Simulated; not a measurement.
Species: Fm LXIII. Configuration: [Kr] 4d2.

All-electron calculation, Dirac Kohn-Sham, LB94 model potential, spin-unpolarised, spherical densities, finite nucleus; open shells fill j = l - 1/2 first; Fermi nuclear charge, rms radius 5.89 fm (estimated from 0.836 A^(1/3) + 0.57 fm). Program: a radial shooting solver on a logarithmic mesh with Libxc functionals.

Energy parts (hartree):
| part | energy |
|---|---|
| kinetic | 41758.3691 |
| electron-nucleus | -78565.3446 |
| Hartree | 5517.7478 |
(The LB94 potential has no energy functional, so no total or exchange-correlation energy is given.)

Orbitals (lengths in bohr, moments of r in powers of bohr; <r^-3> diverges for s and p1/2; r(90%) holds 90 % of the orbital's charge):
orbital  occ.  eigenvalue (hartree)  <r^-3>  r(90%)       <r^4>
1s1/2       2             -5375.762       -  0.0224   1.235e-07
2s1/2       2             -1148.191       -  0.0787  0.00001590
2p1/2       2             -1117.479       -  0.0675   8.778e-06
2p3/2       4             -900.8126   48410  0.0825  0.00001938
3s1/2       2             -393.9261       -   0.189   0.0005367
3p1/2       2             -379.8099       -   0.181   0.0004432
3p3/2       4             -327.3826   12900   0.207   0.0007650
3d3/2       4             -305.5685    2320   0.184   0.0004652
3d5/2       6             -295.3639    1694   0.190   0.0005398
4s1/2       2             -186.5810       -   0.366    0.007817
4p1/2       2             -180.2334       -   0.362    0.007419
4p3/2       4             -162.5292    4543   0.400     0.01117
4d3/2       2             -152.9309   828.4   0.389    0.009698
4d5/2       0             -149.4339   592.6   0.399     0.01073

The highest occupied level is 4d3/2 at -4161.5 eV. Summed over all electrons, <r^2> = 1.169 bohr^2, which gives a Langevin (diamagnetic) susceptibility term of -0.926 x 10^-6 cm^3/mol. The electron density at the nucleus is 1.219e+07 e/bohr^3. For comparison, the ionisation energy in NIST's Atomic Spectra Database is 4160 eV (theoretical). In exact Kohn-Sham theory the highest level is minus the ionisation energy, but local and semilocal functionals leave it too shallow, through self-interaction and a potential that decays too fast; potentials with the right tail come closer. The density falls to 0.001 e/bohr^3 at r = 0.74 bohr.

Beside tabulated values, note that spin-unpolarised runs miss the spin-polarisation part of the exchange energy of open shells.

The run behind this took 0.15 s (wall time) on one thread (processor not recorded).
